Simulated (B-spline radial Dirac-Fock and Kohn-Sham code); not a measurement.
Method: configuration-average Dirac-Fock orbitals. Computed with a radial finite-basis atomic code.

Q: This computed X-ray form factor belongs to an atom or ion in its tabulated ground configuration. Which?

```
sin θ/λ (Å⁻¹)      f₀
         0.25  51.749
          0.3  51.212
         0.35  50.588
          0.4  49.883
          0.7  44.273
          1.1  35.071
          1.4  28.624
          1.8  22.039
            3  13.583
```

A: Es⁴⁶⁺, with 53 electrons in [Kr] 4d10 4f7. f₀ tends to the number of electrons as s goes to zero, which the first rows give only roughly, and the rate of fall reflects the nuclear charge, 99.

Q: This computed X-ray form factor belongs to an atom or ion in its tabulated ground configuration. Which?

```
sin θ/λ (Å⁻¹)      f₀
         0.07  99.871
         0.08  99.531
         0.11  98.269
         0.17  94.780
         0.22  91.120
         0.28  86.182
         0.57  63.173
         0.73  54.137
         1.49  32.273
```

A: Ds⁹⁺, with 101 electrons in [Rn] 5f14 6d1. f₀ tends to the number of electrons as s goes to zero, which the first rows give only roughly, and the rate of fall reflects the nuclear charge, 110.
